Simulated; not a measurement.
Reaction (substitution at a C–N bond): `CNB(F)[SiH2]Cl` + `[NH]=[V]([F])([F])[F]` → `C[N]=[V]([F])([F])[F]` + `NB(F)[SiH2]Cl`

Gas-phase electronic energies from the program, PBE0-D4/def2-TZVP geometries. CBS: MP2 limit from def2 TZ/QZ plus the TZ coupled-cluster correction, frozen cores. DFT in def2-TZVPP. For V outer-core shells are correlated without core-valence functions, which leaves a few kJ/mol of doubt a bond. Scalar relativity is left out up to krypton. One conformer a species, not always the lowest.

`CNB(F)[SiH2]Cl`:

```xyz
12

C    -2.131   -0.022   -0.068
N    -0.713    0.236   -0.187
B     0.315   -0.514    0.362
F     0.029   -1.606    1.092
Si    2.243    0.027    0.069
Cl    2.235    1.751   -1.095
H    -2.286   -0.916    0.535
H    -2.646    0.813    0.416
H    -2.587   -0.185   -1.049
H    -0.464    1.049   -0.729
H     3.040   -0.988   -0.669
H     2.966    0.356    1.324
```

`[NH]=[V]([F])([F])[F]`:

```xyz
6

N     1.093   -0.356   -0.165
V    -0.405    0.132    0.061
F    -0.487    1.811   -0.319
F    -1.431   -0.780   -0.981
F    -0.816   -0.140    1.713
H     2.045   -0.668   -0.309
```

`C[N]=[V]([F])([F])[F]`:

Cartesian coordinates in Å:
```
C 0.944 0.841 0.879
N 0.079 0.070 0.073
V -0.899 -0.800 -0.836
F -0.073 -2.274 -1.221
F -1.241 0.125 -2.261
F -2.335 -1.099 0.086
H 0.484 1.025 1.855
H 1.890 0.310 1.027
H 1.150 1.802 0.397
```

`NB(F)[SiH2]Cl`:

Cartesian coordinates in Å:
```
N 1.595 -0.165 -0.237
B 0.472 0.645 -0.302
F 0.596 1.905 -0.746
Si -1.348 -0.048 0.262
Cl -1.107 -2.014 0.888
H 1.547 -1.115 0.090
H 2.515 0.145 -0.510
H -1.933 0.706 1.400
H -2.337 -0.060 -0.846
```

(1) Is it downhill or uphill in electronic energy at CCSD(T)/CBS, and by how much? (Estimate.)

(2) What do these levels give: ωB97M-V, B2PLYP, MP2/def2-TZVPP, SCS-MP2/def2-TZVPP, MP2/def2-QZVPP, CCSD/CBS(def2)? (Best estimate.)

Largest T1 diagnostic among the species: 0.029, so the coupled-cluster value is less sure than usual.

Results:

(1) The calculation gave: Downhill: ΔE = -42.2 kJ/mol.

(2) Computed: ωB97M-V -37.8, B2PLYP -50.4, MP2/def2-TZVPP -62.0, SCS-MP2/def2-TZVPP -58.5, MP2/def2-QZVPP -62.3, CCSD/CBS(def2) -44.4 kJ/mol.

Wall-clock times of runs on species here (6 to 12 atoms): PBE0-D4/def2-TZVPP single point (4 runs), 2.3 to 3.2 s each on 2 to 8 threads, plus one NVIDIA H100 GPU for one of the runs; wB97M-V/def2-TZVPP single point (4 runs), 8 to 11 s each on 2 to 8 threads, plus one NVIDIA H100 GPU for one of the runs; MP2/def2-QZVPP single point (4 runs), 4.9 to 58 s each on 2 to 8 threads, plus one NVIDIA H100 GPU for one of the runs; CCSD(T)/def2-TZVPP single point (4 runs), 8 s to 5.8 min each on 2 to 8 threads, plus one NVIDIA H100 GPU for one of the runs. They ran on various AMD EPYC and Arm Neoverse processors. The hosts and some GPUs were shared, so the times are rough. The program was a development build.
